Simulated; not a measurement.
Species: In3+. Configuration: [Kr] 4d10. Method: Dirac Kohn-Sham, HCTH/407, spin-unpolarised, spherical densities, point nucleus; computed with a radial shooting solver on a logarithmic mesh with Libxc functionals.

Spin-orbit splittings of the eigenvalues, e(l+1/2) - e(l-1/2), with zeta = 2 splitting/(2l+1) and mean radii in bohr:

shell  occ.  splitting (eV)  zeta (eV)  <r> j=l-1/2  <r> j=l+1/2
2p        6           210.9      140.6       0.1084       0.1137
3p        6           38.20      25.46       0.3390       0.3501
3d       10           7.851      3.141       0.3215       0.3251
4p        6           6.674      4.449       0.8984       0.9280
4d       10          0.9011     0.3605        1.133        1.147
5p        0          0.7315     0.4877        2.556        2.622

Cost: the calculation behind this took 0.12 s of wall time on one thread (processor not recorded).
